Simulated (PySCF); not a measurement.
## Partial charges of Al(SbMe3)F3

Compound: Al(SbMe3)F3, C3H9AlF3Sb.
Structure used (PBE0-D3(BJ)/def2-SVP), in Å, numbered top down from 1:
```xyz
17
C3H9AlF3Sb angstrom
Al     0.0092    0.1122   -2.7872
Sb     0.0051   -0.0273   -0.0761
C      1.1482    1.4711    0.9295
C     -1.8893    0.2055    0.8824
C      0.7271   -1.7979    0.8780
H      1.0642    1.3466    2.0179
H      0.7736    2.4618    0.6375
H      2.2006    1.3858    0.6261
H     -2.3216    1.1724    0.5907
H     -2.5622   -0.5979    0.5529
H     -1.7710    0.1652    1.9741
H      0.1300   -2.6573    0.5436
H      1.7760   -1.9590    0.5942
H      0.6487   -1.6932    1.9689
F      1.6418   -0.0303   -3.1038
F     -0.6580    1.6321   -2.9738
F     -0.9510   -1.1904   -3.1949
```

Density: PBE0/pcSseg-1 (pcSseg-2 on Al, def2-TZVP on Sb) (PySCF); schemes: Mulliken and ESP-fitted. Isolated species at its PBE0-D3(BJ)/def2-SVP geometry, gas phase. Atoms past krypton carry effective core potentials; spin–orbit coupling is left out.

Q: For which atoms does the sign change between the 2 schemes (beyond +0.03 e in one, beyond −0.03 e in another)?

A: Sb2.

Q: Which atoms carry the lowest charge in the Mulliken and ESP-fitted schemes?

A: The schemes don't all agree: Mulliken F16 (-0.476); ESP-fitted C5 (-0.679).

Q: Tabulate the Mulliken and ESP-fitted charges.

A: In e:

```json
{"atom": "Al1", "environment": "aluminium bonded to 3 F and Sb", "Mulliken": "+1.258", "ESP-fitted": "+1.215"}
{"atom": "Sb2", "environment": "antimony bonded to Al and 3 C", "Mulliken": "-0.032", "ESP-fitted": "+0.492"}
{"atom": "C3", "environment": "carbon bonded to Sb and 3 H", "Mulliken": "-0.409", "ESP-fitted": "-0.619"}
{"atom": "C4", "environment": "carbon bonded to Sb and 3 H", "Mulliken": "-0.409", "ESP-fitted": "-0.632"}
{"atom": "C5", "environment": "carbon bonded to Sb and 3 H", "Mulliken": "-0.409", "ESP-fitted": "-0.679"}
{"atom": "H6", "environment": "hydrogen on C3", "Mulliken": "+0.148", "ESP-fitted": "+0.202"}
{"atom": "H7", "environment": "hydrogen on C3", "Mulliken": "+0.164", "ESP-fitted": "+0.183"}
{"atom": "H8", "environment": "hydrogen on C3", "Mulliken": "+0.164", "ESP-fitted": "+0.184"}
{"atom": "H9", "environment": "hydrogen on C4", "Mulliken": "+0.164", "ESP-fitted": "+0.188"}
{"atom": "H10", "environment": "hydrogen on C4", "Mulliken": "+0.163", "ESP-fitted": "+0.188"}
{"atom": "H11", "environment": "hydrogen on C4", "Mulliken": "+0.148", "ESP-fitted": "+0.203"}
{"atom": "H12", "environment": "hydrogen on C5", "Mulliken": "+0.164", "ESP-fitted": "+0.201"}
{"atom": "H13", "environment": "hydrogen on C5", "Mulliken": "+0.164", "ESP-fitted": "+0.200"}
{"atom": "H14", "environment": "hydrogen on C5", "Mulliken": "+0.148", "ESP-fitted": "+0.218"}
{"atom": "F15", "environment": "fluorine bonded to Al", "Mulliken": "-0.475", "ESP-fitted": "-0.516"}
{"atom": "F16", "environment": "fluorine bonded to Al", "Mulliken": "-0.476", "ESP-fitted": "-0.512"}
{"atom": "F17", "environment": "fluorine bonded to Al", "Mulliken": "-0.475", "ESP-fitted": "-0.516"}
```

Mean size of the charges over all atoms: ESP-fitted 0.409 e, Mulliken 0.316 e. Each set sums to the total charge, 0, to within 0.001 e. The ESP scheme fits charges at the nuclei, held to the total charge, to the electrostatic potential on points at 1.4 to 2.0 times the van der Waals radii. The Mulliken scheme counts on each atom the diagonal of the density matrix times the overlap matrix over that atom's basis functions.

Q: How many electrons does the ESP-fitted scheme count on F17?

A: Z − q = 9 − (-0.516) = 9.516.

Q: Sum the charges by element, for elements with more than one atom.

A: 
| element | atoms | Mulliken | ESP-fitted |
| --- | --- | --- | --- |
| C | 3 | -1.227 | -1.930 |
| H | 9 | +1.427 | +1.766 |
| F | 3 | -1.426 | -1.543 |

Timing: the PySCF run behind this (17 atoms in its input) took 59 s of wall time on one thread of Arm Neoverse V2, with a peak memory of 1.3 GiB. The host was shared, so the time is rough.
